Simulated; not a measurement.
GaMe2(CCH) (C4H7Ga), 12 atoms. Hardware: 4 threads of Intel Xeon Platinum 8259CL on a shared host.

The 6-31G sets use Cartesian d functions. Correlated methods freeze 13 core orbitals; core or outer-core shells of Ga are correlated, in sets that lack core-valence functions.

(1) How many basis functions does each of these runs have, and roughly what does it cost? B3LYP-D4/6-31G, charge 0 singlet, energy; B2PLYP/def2-TZVP, charge 1 doublet at the geometry of the charge 0 singlet, energy, from earlier orbitals; PBE-D4/def2-TZVP, charge 0 singlet, energy, from earlier orbitals; CCSD(T)/def2-TZVP, charge 0 singlet, energy, from earlier orbitals; PBE0-D4/def2-SVP, charge 0 singlet, energy, from earlier orbitals; PBE0-D4/def2-SVP, charge 0 singlet, relaxation, 4 steps; HF/6-31G, charge 0 singlet, energy; r2SCAN-D4/def2-TZVP, charge 0 triplet at the geometry of the charge 0 singlet, energy, from earlier orbitals; PBE-D4/def2-TZVP, charge 0 triplet at the geometry of the charge 0 singlet, energy, from earlier orbitals; r2SCAN-D4/def2-TZVP, charge 0 singlet, energy and forces, from earlier orbitals; LC-ωPBE/def2-TZVP, charge 0 singlet, energy, from earlier orbitals; RPA@PBE/def2-TZVP, charge 0 singlet, energy, from earlier orbitals.

Results:

(1) Other jobs shared the machine, so times can vary by a factor of up to 3. A dash marks memory too small to be measured apart from the calling script's.

```tsv
run	functions	fitting or Cholesky vectors	wall time	peak host memory (GiB)
HF/6-31G, charge 0 singlet, energy	79	982	0.7 s	–
B3LYP-D4/6-31G, charge 0 singlet, energy	79	982	1.4 s	–
PBE0-D4/def2-SVP, charge 0 singlet, energy, from earlier orbitals	123	1427	1.5 s	–
PBE-D4/def2-TZVP, charge 0 singlet, energy, from earlier orbitals	214	1396	2.1 s	–
LC-ωPBE/def2-TZVP, charge 0 singlet, energy, from earlier orbitals	214	1396	3.1 s	–
RPA@PBE/def2-TZVP, charge 0 singlet, energy, from earlier orbitals	214	1458	4 s	–
PBE-D4/def2-TZVP, charge 0 triplet at the geometry of the charge 0 singlet, energy, from earlier orbitals	214	1396	4.1 s	–
r2SCAN-D4/def2-TZVP, charge 0 singlet, energy and forces, from earlier orbitals	214	1396	4.6 s	–
PBE0-D4/def2-SVP, charge 0 singlet, relaxation, 4 steps	123	1370	9 s	–
B2PLYP/def2-TZVP, charge 1 doublet at the geometry of the charge 0 singlet, energy, from earlier orbitals	214	1458	9 s	0.67
r2SCAN-D4/def2-TZVP, charge 0 triplet at the geometry of the charge 0 singlet, energy, from earlier orbitals	214	1396	16 s	0.7
CCSD(T)/def2-TZVP, charge 0 singlet, energy, from earlier orbitals	214	1458	89 s	3.4
```
